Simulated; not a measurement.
Reaction (formal exchange of groups at a C–C bond): `S=C[CH2][GeH3]` + `[NH2][GeH3]` → `[NH2][GeH2][CH]=S` + `[CH3][GeH3]`

Program: an electronic-structure code. Geometries: PBE0-D4/def2-TZVP. ΔE: electronic, gas phase. CCSD(T)/CBS adds triple-zeta CCSD(T) − MP2 to the extrapolated MP2 energy (def2 sets, frozen cores). DFT in def2-TZVPP. For Ge outer-core shells are correlated without core-valence functions, which leaves a few kJ/mol of doubt a bond. Scalar relativity is left out up to krypton. One conformer a species, not always the lowest.

Question: Is it downhill or uphill in electronic energy at CCSD(T)/CBS, and by how much? (An estimate is asked.)

Answer: Computed: Downhill: ΔE = -1.6 kcal/mol.

Question: What do these levels give: r2SCAN-D4, ωB97M-V, CCSD/def2-TZVPP, HF/def2-QZVPP, MP2/def2-QZVPP, SCS-MP2/def2-QZVPP? (An estimate is asked.)

Answer: the program gave: r2SCAN-D4 0.4, ωB97M-V -0.8, CCSD/def2-TZVPP -2.0, HF/def2-QZVPP -0.7, MP2/def2-QZVPP -1.2, SCS-MP2/def2-QZVPP -1.7 kcal/mol.

Largest T1 diagnostic among the species: 0.015.

Wall-clock times of runs on species here (7 to 10 atoms): PBE0-D4/def2-TZVPP single point (4 runs), 1.4 to 5.5 s each; PBE0-D4/def2-TZVP vibrational analysis (3 runs), 38 s to 2 min each. They ran on 2 to 4 threads of Arm Neoverse N1 or Arm Neoverse V2 (where recorded). Some hosts were shared, and the program was a development build.
